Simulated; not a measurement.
Species: H$_{6}$N$_{2}$Si$_{2}$, SMILES `N/[SiH]=N/[SiH3]` (charge 0, multiplicity 1), formula H6N2Si2.

Question: How many basis functions does frozen-core CCSD(T)/cc-pVTZ // PBE-D3(BJ)/def2-TZVP run with an electronic-structure code use, how many core orbitals are frozen, and how many electrons are correlated?

Answer: 212 basis functions and 12 frozen orbitals, which leaves 24 correlated electrons. Core time is of the order of minutes.
